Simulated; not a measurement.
Species: SnO₂H₂, charge 0, singlet. SnO2H2 (SMILES [OH][Sn][OH]).
B3LYP-D3(BJ)/def2-TZVP minimum from the program:
```xyz
5

Sn    -0.0325    -0.0071     0.3738
O      0.5535     1.4412    -0.8476
H      0.5378     1.1722    -1.7755
O     -0.3360    -1.2740    -1.1501
H     -0.6510    -2.1574    -0.9321
```

Total energies in def2-TZVPP, 18 correlated electrons, 11 frozen orbitals. UHF or UKS for unpaired electrons; spin-orbit terms are left out. Correlated methods leave the cores frozen (noble-gas shells, and filled d and f shells in the p block). Past Kr the def2 sets carry scalar-relativistic core potentials. Spin-orbit terms, left out, reach several kcal/mol for Br and I, and more for heavier atoms.

| method | program | energy (Eh) | minus CCSDT(Q) (mEh) |
|---|---|---|---|
| HF | unnamed code | -364.36513 | 611.72 |
| MP2 | unnamed code | -364.94679 | 30.07 |
| CCSD | unnamed code | -364.95231 | 24.55 |
| CCSD(T) | unnamed code | -364.97498 | 1.88 |
| CCSDT(Q) | unnamed code | -364.97686 | 0.00 |

Rough core times of the program's runs on a shared machine: CCSD(T) under 20 s, CCSDT(Q) 80 min.
